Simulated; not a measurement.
One change: `FC[CH](Cl)[GeH3]` becomes `Cl[CH]([GeH3])Br`.

PBE0-D4/def2-TZVP geometries, multiplicity 1. Each molecule was computed in one conformer, which needn't be the lowest.

Scalar relativity is left out up to krypton. Spin–orbit coupling is left out; it splits and shifts lone-pair levels of the heavy atoms by tenths of an eV.

```json
{"property": "LUMO energy (ωB97M-V/def2-TZVPP) / eV", "`FC[CH](Cl)[GeH3]`": "1.96"}
{"property": "HOMO–LUMO gap (ωB97M-V/def2-TZVPP) / eV", "`FC[CH](Cl)[GeH3]`": "12.31"}
{"property": "HOMO–LUMO gap (PBE/def2-TZVPP) / eV", "`FC[CH](Cl)[GeH3]`": "6.01"}
{"property": "LUMO energy (PBE/def2-TZVPP) / eV", "`FC[CH](Cl)[GeH3]`": "-0.80"}
{"property": "HOMO–LUMO gap (B3LYP/def2-TZVPP) / eV", "`FC[CH](Cl)[GeH3]`": "7.81"}
{"property": "HOMO energy (PBE/def2-TZVPP) / eV", "`FC[CH](Cl)[GeH3]`": "-6.81"}
```

What does the change do to each property? (Best estimate.)

The program gave:
| property | `Cl[CH]([GeH3])Br` | shift |
| --- | --- | --- |
| LUMO energy (ωB97M-V/def2-TZVPP) / eV | 1.18 | -0.78 |
| HOMO–LUMO gap (ωB97M-V/def2-TZVPP) / eV | 11.26 | -1.05 |
| HOMO–LUMO gap (PBE/def2-TZVPP) / eV | 4.79 | -1.22 |
| LUMO energy (PBE/def2-TZVPP) / eV | -1.85 | -1.05 |
| HOMO–LUMO gap (B3LYP/def2-TZVPP) / eV | 6.55 | -1.26 |
| HOMO energy (PBE/def2-TZVPP) / eV | -6.64 | 0.17 |

With PBE0 the HOMO rises by 0.23 eV and the LUMO falls by 1.04 eV, so the gap narrows by about 1.27 eV. PBE moves the HOMO by 0.17 eV and ωB97M-V by 0.26 eV.

B3LYP here is the variant with VWN-RPA as its local correlation; programs differ in this.

Positive LUMOs are unbound, so they and the gaps depend on the basis.

Wall-clock times of runs on species here (8 to 11 atoms): PBE0-D4/def2-TZVPP single point (2 runs), 3.4 to 6.5 s each on 2 to 4 threads; B97M-V/def2-TZVPP single point, 7 s on 4 threads; PBE0-D4/def2-TZVP relaxation (2 runs), 23 to 24 s each on 2 to 4 threads, plus one NVIDIA H100 GPU for one of the runs; PBE0-D4/def2-TZVP vibrational analysis, 2.4 min on 4 threads. The processor was AMD EPYC 7R13 (where recorded). Some hosts and some GPUs were shared with other jobs. The program was a development build.
